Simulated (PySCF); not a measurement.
Identify the unknown among the candidates.

All candidates are C6H9Cl.

| technique | computed result |
| --- | --- |
| UV, first state | lowest singlet excitation: 6.47 eV (192 nm, f = 0.163) [TDDFT PBE0/def2-SVPD] |
| NMR, other nuclei | isotropic shieldings of nuclei other than C and H, by class: 791 (1 Cl) ppm [GIAO PBE0/pcSseg-1] |
| 1H NMR | chemical shifts (computed TMS as zero) by class: 6.02 (1 H), 4.67 (1 H), 2.89 (1 H), 2.67 (1 H), 2.34 (1 H), 2.04 (1 H), 1.14 (3 H) ppm [GIAO PBE0/pcSseg-1] |
| Triplet | lowest triplet excitation (Tamm–Dancoff): 4.30 eV [TDA PBE0/def2-SVPD] |
| Rotational structure | rotational constants A, B, C: 5.263, 1.073, 1.028 GHz [GFN2-xTB] |
| 13C NMR | chemical shifts (computed TMS as zero) by class: 163.1 (1 C), 139.1 (1 C), 56.9 (1 C), 45.1 (1 C), 28.8 (1 C), 14.7 (1 C) ppm [GIAO PBE0/pcSseg-1] |
| Dipole | 2.80 D [PBE0/def2-SVPD] |
| Polarisability | 84.3 au [PBE0/def2-SVPD] |

Gas-phase values; electronic properties from PySCF, density fitting. Levels stand in brackets. The structure is a single GFN2-xTB conformer in the gas phase; no vibrational or solvent corrections. NMR classes are plain means over equivalent atoms (diastereotopic ones count apart unless rotation or inversion swaps them), as if these changed places fast.

Problem. Which candidate is it?
A. `C=C[C@@H](C)C(=C)Cl`
B. `CCC1=C[C@H](Cl)C1`
C. `ClCC[C@@H]1[C@H]2C[C@@H]12`
D. `C[C@]12C[C@](Cl)(C1)C2`

Solution. B. It is `CCC1=C[C@H](Cl)C1`. Numbering: `[CH3:1][CH2:2][C:3]1=[CH:4][C@H:5]([Cl:6])[CH2:7]1`. Its formula, C6H9Cl, gives 2 degrees of unsaturation: 1 ring and 1 π bond in the structure found. 6 carbons fall into 6 classes; from least to most shielded: fully substituted alkene carbon [C3] (163.1 ppm), alkene CH carbon [C4] (139.1 ppm), sp3 C–Cl carbon [C5] (56.9 ppm), allylic carbon [C7] (45.1 ppm), allylic carbon [C2] (28.8 ppm), methyl carbon [C1] (14.7 ppm). Hydrogen classes from least to most shielded: 1 H on an alkene CH carbon, C4 (6.02 ppm), 1 H on an sp3 C–Cl carbon, C5 (4.67 ppm), 1 H on an allylic carbon, C7 (2.89 ppm), 1 H on an allylic carbon, C7 (2.67 ppm), 1 H on an allylic carbon, C2 (2.34 ppm), 1 H on an allylic carbon, C2 (2.04 ppm), 3 H on a methyl carbon, C1 (1.14 ppm). The other shieldings belong to: 791 ppm, alkyl chlorine [Cl6]. The optimised geometry has point group C1 and is an asymmetric top.

The others, at the same levels:
- `ClCC[C@@H]1[C@H]2C[C@@H]12` fails: it has 5 carbon classes against 6; its computed 13C shifts are 50.1 (1 C), 41.7 (1 C), 39.5 (1 C), 27.4 (1 C), 4.6 (2 C) ppm, 1H shifts are 3.50 (2 H), 1.69 (2 H), 1.64 (2 H), 1.16 (1 H), 0.28 (1 H), 0.19 (1 H) ppm and rotational constant A is 10.194 GHz (against 5.263 GHz).
- `C[C@]12C[C@](Cl)(C1)C2` fails: it has 4 carbon classes against 6; its computed 13C shifts are 60.3 (3 C), 51.8 (1 C), 33.5 (1 C), 18.5 (1 C) ppm, 1H shifts are 1.71 (6 H), 1.36 (3 H) ppm and rotational constant A is 6.053 GHz (against 5.263 GHz).
- `C=C[C@@H](C)C(=C)Cl` fails: its computed 13C shifts are 160.9 (1 C), 150.2 (1 C), 120.4 (1 C), 116.6 (1 C), 54.6 (1 C), 22.6 (1 C) ppm, 1H shifts are 6.39 (1 H), 5.47 (1 H), 5.34 (1 H), 5.30 (1 H), 5.25 (1 H), 2.95 (1 H), 1.26 (3 H) ppm and lowest singlet excitation is 6.25 eV (198 nm, f = 0.120) (against 6.47 eV).

Each candidate is one conformer, not necessarily the lowest. The conformers computed, where there is a choice (atom-mapped SMILES and torsion angles):
- `[CH3:1][CH2:2][C:3]1=[CH:4][C@H:5]([Cl:6])[CH2:7]1`: C1–C2–C3–C4 120°
- `[Cl:1][CH2:2][CH2:3][C@@H:4]1[C@H:5]2[CH2:6][C@@H:7]12`: Cl1–C2–C3–C4 180°, C2–C3–C4–C5 -84°
- `[CH2:1]=[CH:2][C@@H:3]([CH3:4])[C:5](=[CH2:6])[Cl:7]`: C1–C2–C3–C4 120°, C2–C3–C5–C6 116°

Run times: 7 timed runs behind this (inputs of 16 atoms) took 20 to 65 s of wall time each (median 29 s), on one thread of Arm Neoverse V1 or Intel Xeon Platinum 8488C (where recorded). Among them: PBE0/pcSseg-1 NMR shielding (4 runs), 20 to 38 s each; TDDFT PBE0/def2-SVPD (2 runs), 29 to 35 s each. This isn't a like-for-like benchmark. Some hosts were shared, so the times are rough.
